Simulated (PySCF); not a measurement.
**Po⁵⁷⁺ (polonium, charge +57) across methods**

[Ar] 3d9, 2D determinant. Computed with PySCF 2.14 in an even-tempered Gaussian basis (17 s from 15 bohr⁻², ratio 2.5; 13 p from 19 bohr⁻², ratio 2.5; 7 d from 19 bohr⁻², ratio 2.5; 4 f from 79 bohr⁻², ratio 2.7; 3 g from 120 bohr⁻², ratio 2.7), with scalar relativity by spin-free X2C-1e.

```tsv
method	E (hartree)	mean ε 3p β (eV)	mean ε 3d α (eV)	mean ε 3d β (eV)	Σ⟨r²⟩ (bohr²)	⟨S²⟩
r2SCANh	-19443.59	-6604.7	-5931.8	-5923.6	0.5180	0.750
UHF	-19440.96251	-6683.3	-6000.5	-5990.5	0.5179	0.750
PBE	-19443.37	-6582.4	-5916.1	-5908.8	0.5183	0.750
LDA	-19429.51	-6580.0	-5915.1	-5907.5	0.5186	0.750
PBE0	-19443.15	-6608.2	-5937.7	-5929.8	0.5182	0.750
r2SCAN	-19443.71	-6595.8	-5923.9	-5916.0	0.5180	0.750
```

(1) Estimate the same row for B3LYP.

Spin-orbit coupling, absent here, splits the open shell strongly.

Answers

(1) E (hartree) = -19443.47; mean ε 3p β (eV) = -6602.9; mean ε 3d α (eV) = -5933.4; mean ε 3d β (eV) = -5925.7; Σ⟨r²⟩ (bohr²) = 0.5182; ⟨S²⟩ = 0.750.
